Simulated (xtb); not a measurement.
xtb input (GFN2-xTB):

```bash
xtb mol.xyz --gfn 2 --ohess tight --chrg 1 --uhf 0
```
mol.xyz:
```
11

C     -1.99723531     0.06860306    -0.12103433
C     -0.80967575     0.13769224     0.47456066
C      0.40669359    -0.72803596     0.18758192
C      1.52302696     0.09873325    -0.21615799
N      2.43161107     0.80797190    -0.53311150
H     -2.79838160     0.74420777     0.19636986
H     -2.18803196    -0.64751843    -0.92008615
H     -0.69004091     0.86710845     1.27538030
H      0.14667751    -1.42680537    -0.63754782
H      0.65129443    -1.26569413     1.04335968
H      3.25915759     1.29813311    -0.78797780
```

Output:

```
           -------------------------------------------------
          |                Calculation Setup                |
           -------------------------------------------------

           -------------------------------------------------
          |                 G F N 2 - x T B                 |
           -------------------------------------------------

        Reference                      10.1021/acs.jctc.8b01176
      * Hamiltonian:
        H0-scaling (s, p, d)           1.850000    2.230000    2.230000
        zeta-weighting                 0.500000
      * Dispersion:
        s8                             2.700000
        a1                             0.520000
        a2                             5.000000
        s9                             5.000000
      * Repulsion:
        kExp                           1.500000    1.000000
        rExp                           1.000000
      * Coulomb:
        alpha                          2.000000
        third order                    shell-resolved
        anisotropic                    true
        a3                             3.000000
        a5                             4.000000
        cn-shift                       1.200000
        cn-exp                         4.000000
        max-rad                        5.000000

          ...................................................
          :                      SETUP                      :
          :.................................................:
          :  # basis functions                  26          :
          :  # atomic orbitals                  26          :
          :  # shells                           16          :
          :  # electrons                        26          :
          :  max. iterations                   250          :
          :  Hamiltonian                  GFN2-xTB          :
          :  restarted?                      false          :
          :  GBSA solvation                  false          :
          :  PC potential                    false          :
          :  electronic temp.          300.0000000     K    :
          :  accuracy                    1.0000000          :
          :  -> integral cutoff          0.2500000E+02      :
          :  -> integral neglect         0.1000000E-07      :
          :  -> SCF convergence          0.1000000E-05 Eh   :
          :  -> wf. convergence          0.1000000E-03 e    :
          :  Broyden damping             0.4000000          :
          :  net charge                          1          :
          :  unpaired electrons                  0          :
          ...................................................

 iter      E             dE          RMSdq      gap      omega  full diag
   1    -14.1488058 -0.141488E+02  0.593E+00    5.34       0.0  T
   2    -14.1969712 -0.481654E-01  0.444E+00    3.60       1.0  T
   3    -14.2637538 -0.667827E-01  0.239E+00    2.83       1.0  T
   4    -14.2709990 -0.724520E-02  0.797E-01    2.46       1.0  T
   5    -14.2737669 -0.276786E-02  0.354E-01    2.56       1.0  T
   6    -14.2746221 -0.855189E-03  0.112E-01    2.59       1.0  T
[...]
     1   6 C        7   1 H                                       1.0778293
     2   6 C        8   1 H                                       1.0788514
     3   6 C        9   1 H                                       1.0968430
     3   6 C       10   1 H                                       1.0975167
     5   7 N       11   1 H                                       1.0010425 (min)

 * 4 distinct bonds (by element types)

   Z      Z             #   av. dist./Å        max./Å        min./Å
   1 H    6 C           5     1.0855295     1.0975167     1.0766072
   6 C    6 C           2     1.3540414     1.3915417     1.3165411
   1 H    7 N           1     1.0010425     1.0010425     1.0010425
   6 C    7 N           1     1.1507577     1.1507577     1.1507577

           -------------------------------------------------
          |               Frequency Printout                |
           -------------------------------------------------
 projected vibrational frequencies (cm⁻¹)
eigval :       -0.00    -0.00    -0.00     0.00     0.00     0.00
eigval :       55.88   160.37   328.24   403.42   410.15   488.98
eigval :      520.44   632.18   830.35   893.13   915.22  1007.64
eigval :     1019.67  1032.17  1079.63  1189.88  1254.99  1313.58
eigval :     1376.94  1684.86  2339.88  2913.47  2930.06  3097.83
eigval :     3107.08  3139.21  3515.05
 reduced masses (amu)
   1: 10.91   2: 11.59   3: 11.03   4:  9.89   5: 10.45   6: 10.21   7:  9.24   8:  9.11
   9: 10.06  10:  7.70  11:  7.81  12:  2.16  13:  4.45  14:  6.05  15:  5.27  16:  7.81
  17:  3.54  18:  2.77  19:  3.34  20:  7.40  21:  5.95  22:  5.95  23:  2.47  24:  2.51
  25:  2.06  26: 11.22  27: 11.96  28:  1.91  29:  1.56  30:  1.86  31:  1.56  32:  2.09
  33:  2.38
 IR intensities (km·mol⁻¹)
   1: 13.89   2: 15.24   3:  6.01   4:  5.73   5:  0.48   6:  8.64   7:  2.45   8:  5.22
   9:  3.66  10: 16.86  11: 90.28  12:186.34  13:104.14  14: 17.15  15: 12.10  16:  6.70
  17: 11.73  18: 16.53  19: 30.88  20: 10.54  21: 34.28  22: 65.80  23: 15.69  24: 81.19
  25:  7.39  26: 12.09  27:469.26  28: 28.75  29: 23.82  30:  1.82  31:  8.94  32:  4.38
  33:796.04
 Raman intensities (Ä⁴*amu⁻¹)
   1:  0.00   2:  0.00   3:  0.00   4:  0.00   5:  0.00   6:  0.00   7:  0.00   8:  0.00
   9:  0.00  10:  0.00  11:  0.00  12:  0.00  13:  0.00  14:  0.00  15:  0.00  16:  0.00
  17:  0.00  18:  0.00  19:  0.00  20:  0.00  21:  0.00  22:  0.00  23:  0.00  24:  0.00
  25:  0.00  26:  0.00  27:  0.00  28:  0.00  29:  0.00  30:  0.00  31:  0.00  32:  0.00
  33:  0.00
 output can be read by thermo (or use thermo option).
 writing <g98.out> molden fake output.
 recommended (thermochemical) frequency scaling factor: 1.0
           -------------------------------------------------
          |             Thermodynamic Functions             |
           -------------------------------------------------

c1  symmetry found (for desy threshold:  0.10E+00) used in thermo

          ...................................................
          :                      SETUP                      :
          :.................................................:
          :  # frequencies                          27      :
          :  # imaginary freq.                       0      :
          :  linear?                             false      :
          :  only rotor calc.                    false      :
Note: The following floating-point exceptions are signalling: IEEE_UNDERFLOW_FLAG IEEE_DENORMAL
normal termination of xtb
          :  symmetry                               c1      :
          :  rotational number                       1      :
          :  scaling factor                  1.0000000      :
          :  rotor cutoff                   50.0000000 cm⁻¹ :
          :  imag. cutoff                  -20.0000000 cm⁻¹ :
          :.................................................:

    mode    ω/cm⁻¹     T·S(HO)/kcal·mol⁻¹    T·S(FR)/kcal·mol⁻¹   T·S(vib)
   ------------------------------------------------------------------------
       1     55.88    -1.37082 ( 60.93%)    -1.02297 ( 39.07%)    -1.23493
       2    160.37    -0.75893 ( 99.06%)    -0.71107 (  0.94%)    -0.75849
   ------------------------------------------------------------------------

   temp. (K)  partition function   enthalpy   heat capacity  entropy
                                   cal/mol     cal/K/mol   cal/K/mol   J/K/mol
 298.15  VIB   18.3                 2122.716     15.087     12.438
         ROT  0.811E+05              888.752      2.981     25.445
         INT  0.148E+07             3011.469     18.068     37.883
         TR   0.544E+27             1481.254      4.968     38.555
         TOT                        4492.7227    23.0361    76.4377   319.8155

       T/K    H(0)-H(T)+PV         H(T)/Eh          T*S/Eh         G(T)/Eh
   ------------------------------------------------------------------------
    298.15    0.715961E-02    0.929105E-01    0.363180E-01    0.565925E-01
   ------------------------------------------------------------------------

         :::::::::::::::::::::::::::::::::::::::::::::::::::::
         ::                  THERMODYNAMIC                  ::
         :::::::::::::::::::::::::::::::::::::::::::::::::::::
         :: total free energy         -13.961083077827 Eh   ::
         ::.................................................::
         :: total energy              -14.017675540313 Eh   ::
         :: zero point energy           0.085750887020 Eh   ::
         :: G(RRHO) w/o ZPVE           -0.029158424534 Eh   ::
         :: G(RRHO) contrib.            0.056592462486 Eh   ::
         :::::::::::::::::::::::::::::::::::::::::::::::::::::

optimized geometry written to: xtbopt.xyz

           -------------------------------------------------
          | TOTAL ENERGY              -14.017675540313 Eh   |
          | TOTAL ENTHALPY            -13.924765043891 Eh   |
          | TOTAL FREE ENERGY         -13.961083077827 Eh   |
          | GRADIENT NORM               0.000637881573 Eh/α |
          | HOMO-LUMO GAP               3.325615311390 eV   |
           -------------------------------------------------

------------------------------------------------------------------------
------------------------------------------------------------------------
 total:
 SCF:
 ANC optimizer:
 analytical hessian:
```

It need not be the lowest isomer of its formula.
